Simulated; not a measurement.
Species: Si29H34(CH3)2 nanodot, groups spread as far apart as possible (charge 0, multiplicity 1).

All values below come from PBE-D3(BJ)/def2-SVP. No frequencies were computed at this level.

Input:
```yaml
crystal:
  periodic: [false, false, false]
  atoms:
    - { symbol: Si, position_ang: [-0.00002, -0.000105, -0.123919] }
    - { symbol: Si, position_ang: [-1.39079, -1.389524, 1.280004] }
    - { symbol: Si, position_ang: [-1.39475, 1.395079, -1.52173] }
    - { symbol: Si, position_ang: [1.396634, -1.397027, -1.518165] }
    - { symbol: Si, position_ang: [1.389622, 1.390599, 1.279807] }
    - { symbol: Si, position_ang: [-2.731036, -2.730176, -0.180677] }
    - { symbol: Si, position_ang: [-2.730778, -0.053312, -2.852034] }
    - { symbol: Si, position_ang: [-2.728921, 0.056293, 2.616874] }
    - { symbol: Si, position_ang: [-2.726521, 2.727569, -0.071052] }
    - { symbol: Si, position_ang: [-0.050292, -2.734719, -2.848881] }
    - { symbol: Si, position_ang: [0.052937, -2.726532, 2.620077] }
    - { symbol: Si, position_ang: [0.05378, 2.730535, -2.852528] }
    - { symbol: Si, position_ang: [-0.055475, 2.729142, 2.616963] }
    - { symbol: Si, position_ang: [2.727574, -2.728365, -0.065291] }
    - { symbol: Si, position_ang: [2.734758, 0.049425, -2.848979] }
    - { symbol: Si, position_ang: [2.726506, -0.053407, 2.619639] }
    - { symbol: Si, position_ang: [2.730556, 2.730271, -0.181011] }
    - { symbol: Si, position_ang: [-4.106527, -1.474153, -1.612783] }
    - { symbol: Si, position_ang: [-4.086374, 1.475505, 1.354912] }
    - { symbol: Si, position_ang: [-1.473484, -4.108274, -1.609078] }
    - { symbol: Si, position_ang: [-1.473939, -1.47878, -4.205031] }
    - { symbol: Si, position_ang: [-1.481828, 1.482379, 3.980043] }
    - { symbol: Si, position_ang: [-1.473517, 4.087114, 1.35436] }
    - { symbol: Si, position_ang: [1.473609, -4.085762, 1.3617] }
    - { symbol: Si, position_ang: [1.474645, -1.474645, 3.98345] }
    - { symbol: Si, position_ang: [1.479413, 1.473543, -4.205197] }
    - { symbol: Si, position_ang: [1.475758, 4.105887, -1.61404] }
    - { symbol: Si, position_ang: [4.085326, -1.475416, 1.362345] }
    - { symbol: Si, position_ang: [4.108664, 1.471387, -1.608167] }
    - { symbol: H, position_ang: [-3.564859, 0.82288, -3.700917] }
    - { symbol: H, position_ang: [-3.572406, -0.819326, 3.458943] }
    - { symbol: H, position_ang: [-3.573802, 3.575158, -0.935428] }
    - { symbol: H, position_ang: [0.826469, -3.570139, -3.695864] }
    - { symbol: H, position_ang: [-0.823331, -3.569416, 3.462017] }
    - { symbol: H, position_ang: [-0.822366, 3.564401, -3.701652] }
    - { symbol: H, position_ang: [0.820435, 3.572134, 3.459176] }
    - { symbol: H, position_ang: [3.575772, -3.576952, -0.927762] }
    - { symbol: H, position_ang: [3.569987, -0.827763, -3.695704] }
    - { symbol: H, position_ang: [3.569784, 0.822772, 3.461334] }
    - { symbol: H, position_ang: [-4.830438, -2.376815, -2.527649] }
    - { symbol: H, position_ang: [-5.209968, -0.783094, -0.939201] }
    - { symbol: H, position_ang: [-5.182639, 0.783438, 0.673189] }
    - { symbol: H, position_ang: [-4.812479, 2.382052, 2.262585] }
    - { symbol: H, position_ang: [-2.37473, -4.833369, -2.52438] }
    - { symbol: H, position_ang: [-0.783203, -5.210771, -0.93312] }
    - { symbol: H, position_ang: [-2.379145, -2.385143, -4.933029] }
    - { symbol: H, position_ang: [-0.784962, -0.791816, -5.299419] }
    - { symbol: H, position_ang: [-2.391357, 2.392131, 4.69962] }
    - { symbol: H, position_ang: [-0.79748, 0.797891, 5.079389] }
    - { symbol: H, position_ang: [-2.379485, 4.814954, 2.261186] }
    - { symbol: H, position_ang: [-0.780173, 5.18201, 0.671709] }
    - { symbol: H, position_ang: [0.782212, -5.182759, 0.680452] }
    - { symbol: H, position_ang: [2.379422, -4.810931, 2.270869] }
    - { symbol: H, position_ang: [0.783653, -0.783628, 5.074532] }
    - { symbol: H, position_ang: [2.379917, -2.38013, 4.713427] }
    - { symbol: H, position_ang: [0.792991, 0.785194, -5.300319] }
    - { symbol: H, position_ang: [2.386263, 2.379061, -4.932233] }
    - { symbol: H, position_ang: [0.785918, 5.210459, -0.941028] }
    - { symbol: H, position_ang: [2.379003, 4.828323, -2.529485] }
    - { symbol: H, position_ang: [4.808183, -2.382056, 2.27258] }
    - { symbol: H, position_ang: [5.184116, -0.785753, 0.68226] }
    - { symbol: H, position_ang: [5.209655, 0.779668, -0.931264] }
    - { symbol: H, position_ang: [4.83576, 2.371714, -2.522779] }
    - { symbol: C, position_ang: [-3.807922, -3.805442, 0.978153] }
    - { symbol: H, position_ang: [-4.470584, -4.461589, 0.420388] }
    - { symbol: H, position_ang: [-4.42697, -3.187347, 1.622778] }
    - { symbol: H, position_ang: [-3.191036, -4.431083, 1.617536] }
    - { symbol: C, position_ang: [3.805232, 3.807747, 0.977874] }
    - { symbol: H, position_ang: [4.415613, 3.191206, 1.632017] }
    - { symbol: H, position_ang: [3.18732, 4.441894, 1.607688] }
    - { symbol: H, position_ang: [4.476101, 4.455702, 0.420522] }
basis:
  gaussian: { orbitals: def2-svp }
hamiltonian:
  xc: pbe
  dispersion: d3bj
relax:
  max_steps: 150
  f_tol: 0.02
scf:
  lower_state_search: "off"
```

Output:

```
Functional definition: PBE
these checks for a lower state are left out or cut short: stability, starts, cluster_reference, orbital_swaps, neighbouring_geometries, increment
8320 factors; their error is unknown
mean field evaluation 1: about -230972.8131 eV, gradient 8.3e1 eV
mean field evaluation 2: about -230932.4411 eV, gradient 1.4e2 eV
mean field evaluation 4: about -230990.8242 eV, gradient 2.5e1 eV
mean field evaluation 8: about -230992.9011 eV, gradient 9.8e-1 eV
mean field evaluation 16: about -230991.9773 eV, gradient 2.1e-2 eV
mean field -230991.97732994 eV, -8488.7985948896 hartree, gradient 4.7e-6 eV, S^2 0.000000; 0 other end points of the search recorded, 0 dependent functions left out
reference -230991.97743125 eV, -8488.7985986128 hartree; 229, 229 occupied and 521, 521 virtual orbitals, 8320 factors
relax step   1: F+E_penalty+E_count = -230997.41968447 eV  Δ(F+E_penalty+E_count) = +0.000e0 eV  max|allowed force component| = 6.946e-1 eV/Å  Δτ_max = 0.0000 Å  (25 SCF iters, accepted)
these checks for a lower state are left out or cut short: stability, starts, cluster_reference, orbital_swaps, neighbouring_geometries, increment
8320 factors; their error is unknown
mean field evaluation 32: about -230992.5865 eV, gradient 8.9e-1 eV
mean field -230992.59299712 eV, -8488.8212202412 hartree, gradient 9.9e-6 eV, S^2 0.000000; 0 other end points of the search recorded, 0 dependent functions left out
reference -230992.59309852 eV, -8488.8212239676 hartree; 229, 229 occupied and 521, 521 virtual orbitals, 8320 factors
relax step   2: F+E_penalty+E_count = -230998.12891076 eV  Δ(F+E_penalty+E_count) = -7.092e-1 eV  max|allowed force component| = 3.529e-1 eV/Å  Δτ_max = 0.1959 Å  (21 SCF iters, accepted)
these checks for a lower state are left out or cut short: stability, starts, cluster_reference, orbital_swaps, neighbouring_geometries, increment
8320 factors; their error is unknown
mean field -230992.92385246 eV, -8488.8333789507 hartree, gradient 2.8e-6 eV, S^2 0.000000; 0 other end points of the search recorded, 0 dependent functions left out
reference -230992.92395383 eV, -8488.8333826758 hartree; 229, 229 occupied and 521, 521 virtual orbitals, 8320 factors
relax step   3: F+E_penalty+E_count = -230998.43687795 eV  Δ(F+E_penalty+E_count) = -3.080e-1 eV  max|allowed force component| = 3.436e-2 eV/Å  Δτ_max = 0.1165 Å  (20 SCF iters, accepted)
these checks for a lower state are left out or cut short: stability, starts, cluster_reference, orbital_swaps, neighbouring_geometries, increment
8320 factors; their error is unknown
mean field -230992.93723651 eV, -8488.8338708053 hartree, gradient 2.9e-6 eV, S^2 0.000000; 0 other end points of the search recorded, 0 dependent functions left out
reference -230992.93733794 eV, -8488.8338745328 hartree; 229, 229 occupied and 521, 521 virtual orbitals, 8320 factors
relax step   4: F+E_penalty+E_count = -230998.44187876 eV  Δ(F+E_penalty+E_count) = -5.001e-3 eV  max|allowed force component| = 2.890e-2 eV/Å  Δτ_max = 0.0250 Å  (21 SCF iters, accepted)
these checks for a lower state are left out or cut short: stability, starts, cluster_reference, orbital_swaps, neighbouring_geometries, increment
8320 factors; their error is unknown
mean field -230992.93880756 eV, -8488.8339285405 hartree, gradient 1.4e-6 eV, S^2 0.000000; 0 other end points of the search recorded, 0 dependent functions left out
reference -230992.93890900 eV, -8488.8339322682 hartree; 229, 229 occupied and 521, 521 virtual orbitals, 8320 factors
relax step   5: F+E_penalty+E_count = -230998.44231965 eV  Δ(F+E_penalty+E_count) = -4.409e-4 eV  max|allowed force component| = 4.228e-3 eV/Å  Δτ_max = 0.0056 Å  (15 SCF iters, accepted)
Total energy: -230998.44242109 eV, -8489.0361826070 hartree
Atom 0 at     0.000148    -0.000165    -0.133979 Å, force     0.000015    -0.000001    -0.004228 eV/Å
Atom 1 at    -1.361471    -1.359552     1.213953 Å, force     0.001194     0.001234     0.001283 eV/Å
Atom 2 at    -1.356791     1.357196    -1.492509 Å, force    -0.000526     0.000511    -0.000876 eV/Å
Atom 3 at     1.358885    -1.359401    -1.488828 Å, force     0.000530    -0.000528    -0.000864 eV/Å
Atom 4 at     1.360008     1.361070     1.213865 Å, force    -0.001180    -0.001235     0.001287 eV/Å
Atom 5 at    -2.745312    -2.744489    -0.102298 Å, force     0.001209     0.001073    -0.003028 eV/Å
Atom 6 at    -2.721305    -0.008929    -2.846749 Å, force    -0.000743    -0.000798    -0.000302 eV/Å
Atom 7 at    -2.715834     0.001909     2.584350 Å, force    -0.000111     0.000943     0.000409 eV/Å
Atom 8 at    -2.718426     2.719588    -0.130567 Å, force     0.000170    -0.000129     0.000114 eV/Å
Atom 9 at    -0.005986    -2.725108    -2.843136 Å, force    -0.000769    -0.000724    -0.000317 eV/Å
Atom 10 at    -0.002216    -2.712506     2.587918 Å, force     0.000637     0.000120     0.000393 eV/Å
Atom 11 at     0.009741     2.720965    -2.847097 Å, force     0.000871     0.000759    -0.000359 eV/Å
Atom 12 at    -0.000905     2.715782     2.584452 Å, force    -0.000830     0.000129     0.000258 eV/Å
Atom 13 at     2.718891    -2.719998    -0.123466 Å, force    -0.000144     0.000062     0.000303 eV/Å
Atom 14 at     2.725218     0.004946    -2.843024 Å, force     0.000764     0.000727    -0.000232 eV/Å
Atom 15 at     2.712701     0.001393     2.587680 Å, force    -0.000145    -0.000780     0.000557 eV/Å
Atom 16 at     2.745235     2.744511    -0.102502 Å, force    -0.001079    -0.001278    -0.003034 eV/Å
Atom 17 at    -4.072335    -1.477126    -1.586776 Å, force     0.001734    -0.000752    -0.000703 eV/Å
Atom 18 at    -4.079671     1.469797     1.337399 Å, force    -0.000412     0.001168     0.000234 eV/Å
Atom 19 at    -1.476215    -4.073919    -1.583159 Å, force    -0.000712     0.001701    -0.000669 eV/Å
Atom 20 at    -1.468734    -1.473880    -4.207547 Å, force     0.000054     0.000024    -0.000508 eV/Å
Atom 21 at    -1.470932     1.471409     3.947942 Å, force    -0.000712     0.000709     0.000642 eV/Å
Atom 22 at    -1.467755     4.080348     1.337090 Å, force    -0.001166     0.000431     0.000282 eV/Å
Atom 23 at     1.466936    -4.078667     1.345037 Å, force     0.001018    -0.000358     0.000305 eV/Å
Atom 24 at     1.464036    -1.464281     3.951900 Å, force     0.000895    -0.000905     0.000802 eV/Å
Atom 25 at     1.474686     1.468087    -4.207641 Å, force    -0.000010    -0.000109    -0.000485 eV/Å
Atom 26 at     1.478698     4.071630    -1.587620 Å, force     0.000692    -0.001732    -0.000585 eV/Å
Atom 27 at     4.078072    -1.469016     1.345403 Å, force     0.000321    -0.001014     0.000239 eV/Å
Atom 28 at     4.074501     1.474306    -1.582536 Å, force    -0.001685     0.000808    -0.000784 eV/Å
Atom 29 at    -3.590821     0.874195    -3.712579 Å, force    -0.000001     0.000287     0.000390 eV/Å
Atom 30 at    -3.583875    -0.881777     3.452874 Å, force     0.000125    -0.000703    -0.000647 eV/Å
Atom 31 at    -3.584744     3.586250    -1.015974 Å, force     0.000233    -0.000218    -0.000511 eV/Å
Atom 32 at     0.877930    -3.596131    -3.706641 Å, force     0.000289    -0.000008     0.000399 eV/Å
Atom 33 at    -0.887404    -3.578973     3.456487 Å, force    -0.000703     0.000162    -0.000570 eV/Å
Atom 34 at    -0.873106     3.590630    -3.713058 Å, force    -0.000262     0.000016     0.000394 eV/Å
Atom 35 at     0.883211     3.583415     3.452944 Å, force     0.000640    -0.000121    -0.000562 eV/Å
Atom 36 at     3.586307    -3.587797    -1.006677 Å, force    -0.000232     0.000217    -0.000429 eV/Å
Atom 37 at     3.596028    -0.879320    -3.706387 Å, force     0.000005    -0.000300     0.000400 eV/Å
Atom 38 at     3.579592     0.886230     3.456185 Å, force    -0.000165     0.000758    -0.000651 eV/Å
Atom 39 at    -4.701289    -2.446713    -2.562284 Å, force     0.000203     0.000487     0.000190 eV/Å
Atom 40 at    -5.193092    -0.760358    -0.882404 Å, force    -0.000585     0.000363    -0.000311 eV/Å
Atom 41 at    -5.194510     0.756101     0.623351 Å, force    -0.000113     0.000619     0.000644 eV/Å
Atom 42 at    -4.702825     2.442867     2.311197 Å, force     0.000834    -0.000344    -0.000059 eV/Å
Atom 43 at    -2.444544    -4.704233    -2.559035 Å, force     0.000450     0.000223     0.000219 eV/Å
Atom 44 at    -0.760574    -5.193698    -0.876081 Å, force     0.000366    -0.000569    -0.000315 eV/Å
Atom 45 at    -2.441028    -2.446729    -4.833212 Å, force     0.000360     0.000347     0.000828 eV/Å
Atom 46 at    -0.751996    -0.758844    -5.319598 Å, force    -0.000759    -0.000762    -0.000125 eV/Å
Atom 47 at    -2.445754     2.446567     4.566167 Å, force     0.000274    -0.000253    -0.000298 eV/Å
Atom 48 at    -0.760054     0.760264     5.066245 Å, force    -0.000322     0.000327     0.000049 eV/Å
Atom 49 at    -2.440388     4.704723     2.310536 Å, force     0.000350    -0.000905    -0.000027 eV/Å
Atom 50 at    -0.753000     5.194280     0.622675 Å, force    -0.000650     0.000122     0.000693 eV/Å
Atom 51 at     0.753649    -5.194525     0.632175 Å, force     0.000606    -0.000124     0.000641 eV/Å
Atom 52 at     2.438717    -4.700436     2.321009 Å, force    -0.000378     0.000864    -0.000010 eV/Å
Atom 53 at     0.749142    -0.749109     5.065084 Å, force     0.000559    -0.000561     0.000140 eV/Å
Atom 54 at     2.436666    -2.437195     4.577035 Å, force    -0.000197     0.000174    -0.000642 eV/Å
Atom 55 at     0.759966     0.751565    -5.320031 Å, force     0.000718     0.000743    -0.000116 eV/Å
Atom 56 at     2.447920     2.440289    -4.832853 Å, force    -0.000349    -0.000376     0.000790 eV/Å
Atom 57 at     0.762784     5.193275    -0.883794 Å, force    -0.000417     0.000559    -0.000288 eV/Å
Atom 58 at     2.448765     4.699400    -2.563416 Å, force    -0.000470    -0.000164     0.000215 eV/Å
Atom 59 at     4.698295    -2.441308     2.321857 Å, force    -0.000770     0.000381    -0.000044 eV/Å
Atom 60 at     5.195080    -0.757042     0.633041 Å, force     0.000112    -0.000558     0.000575 eV/Å
Atom 61 at     5.193144     0.757685    -0.874652 Å, force     0.000598    -0.000293    -0.000355 eV/Å
Atom 62 at     4.706323     2.441961    -2.558101 Å, force    -0.000282    -0.000458     0.000195 eV/Å
Atom 63 at    -3.824484    -3.821862     1.041665 Å, force    -0.002200    -0.002188     0.002788 eV/Å
Atom 64 at    -4.484976    -4.482751     0.445014 Å, force     0.000108     0.000026     0.001626 eV/Å
Atom 65 at    -4.455909    -3.180210     1.688969 Å, force     0.000477    -0.000778     0.000073 eV/Å
Atom 66 at    -3.183853    -4.452804     1.690454 Å, force    -0.000862     0.000503     0.000021 eV/Å
Atom 67 at     3.822664     3.823719     1.041368 Å, force     0.002224     0.002226     0.002821 eV/Å
Atom 68 at     4.452785     3.183137     1.690997 Å, force    -0.000457     0.000727     0.000055 eV/Å
Atom 69 at     3.181021     4.456020     1.687831 Å, force     0.000915    -0.000514     0.000050 eV/Å
Atom 70 at     4.484371     4.483342     0.444661 Å, force    -0.000155     0.000017     0.001631 eV/Å
Dipole moment:    -0.000063     0.000057     0.166645 e Å
Checks for a lower state left out: stability, starts, cluster_reference, orbital_swaps, neighbouring_geometries, increment
```

Cost: around 11 core-minutes (rough).
